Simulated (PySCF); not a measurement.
Screening by computed properties: pick the candidate that meets the target.

Species are written as SMILES; each is one conformer at its optimised geometry, gas phase, non-relativistic unless stated. Electronic properties by PySCF.

The conformers computed, where there is a choice (atom-mapped SMILES and torsion angles):
- `[cH:1]1[n:2][nH:3][n:4][c:5]1[CH:6]1[CH2:7][CH2:8]1`: N4–C5–C6–C7 -33°
- `[CH:1]#[C:2][CH2:3][P@H+:4]1[CH:5]=[C:6]1[F:7]`: C2–C3–P4–C5 -32°
- `[CH3:1][C:2]([CH3:3])([CH3:4])[SH:5]`: H–S5–C2–C1 -60°

(1) Wanted: HOMO energy above -8.7 eV (wB97X-D/def2-SVPD) and lowest singlet excitation below 6.1 eV (TDDFT wB97X-D/def2-SVPD), at GFN2-xTB geometries. Which candidate meets both?
A. `CC(C)(C)S`
B. `C#CC[P@H+]1C=C1F`
C. `C1=NNN=C1C1CC1`
D. `CC1=C(C)N=NN=C1`

## Answers

(1) A. Computed values:
```csv
species,HOMO energy,lowest singlet excitation
C#CC[P@H+]1C=C1F,-14.36 eV,5.97 eV
C1=NNN=C1C1CC1,-8.95 eV,6.31 eV
CC1=C(C)N=NN=C1,-8.76 eV,3.71 eV
CC(C)(C)S,-8.60 eV,5.52 eV
```

Time and hardware: 4 timed runs behind this (TDDFT wB97X-D/def2-SVPD; inputs of 12 to 15 atoms) took 22 to 82 s of wall time each, on one thread of Arm Neoverse V1 or Intel Xeon Platinum 8488C (where recorded). Some hosts were shared, so the times are rough.
